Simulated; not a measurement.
Problem. These are the eigenvalues of the occupied orbitals of an atom or ion with whole-number occupations (hartree). Method: scalar-relativistic Kohn-Sham, LDA (Slater exchange, VWN5 correlation), spin-polarised, spherical densities, finite nucleus; Fermi nuclear charge, rms radius of each element as measured or else 0.836 A^(1/3) + 0.57 fm; computed with a radial shooting solver on a logarithmic mesh with Libxc functionals.

| orbital | eigenvalue |
|---|---|
| 1s up | -7596.179 |
| 1s down | -7596.178 |
| 2s up | -1567.820 |
| 2s down | -1567.819 |
| 2p up | -1154.420 |
| 2p down | -1154.419 |
| 3s up | -423.1635 |
| 3s down | -423.1630 |
| 3p up | -313.3292 |
| 3p down | -313.3287 |
| 3d up | -250.3268 |
| 3d down | -250.3263 |
| 4s up | -122.6712 |
| 4s down | -122.6706 |
| 4p up | -87.17711 |
| 4p down | -87.17646 |
| 4d up | -63.25550 |
| 4d down | -63.25484 |
| 4f up | -41.54080 |
| 4f down | -41.54017 |
| 5s up | -32.85552 |
| 5s down | -32.85444 |
| 5p up | -20.91838 |
| 5p down | -20.91724 |
| 5d up | -12.10476 |
| 5d down | -12.10334 |
| 6s up | -6.49613 |
| 6s down | -6.49334 |
| 5f up | -4.11149 |
| 5f down | -4.10965 |
| 6p up | -3.16074 |
| 6p down | -3.15743 |
| 6d up | -0.80414 |
| 6d down | -0.79156 |
| 7s up | -0.69707 |
| 7s down | -0.66230 |
| 7p up | -0.18066 |

Which element is it, and in what charge state? The configuration may be excited. Open shells, if any, are filled with parallel spins first.

Solution. Z = 115, moscovium, charge 0: Mc in [Rn] 5f14 6d10 7s2 7p3. The list shows which subshells hold electrons but not how many an open one holds; the 1s level, -7596.2 hartree, gives Z - s = 123.3 by -(Z - s)^2/2, which with screening and relativity narrows Z to a few neighbours, and the depths of the outer levels then fix element, charge and occupations together.

Cost: the run behind this took 0.36 s of wall time on one thread (processor not recorded).
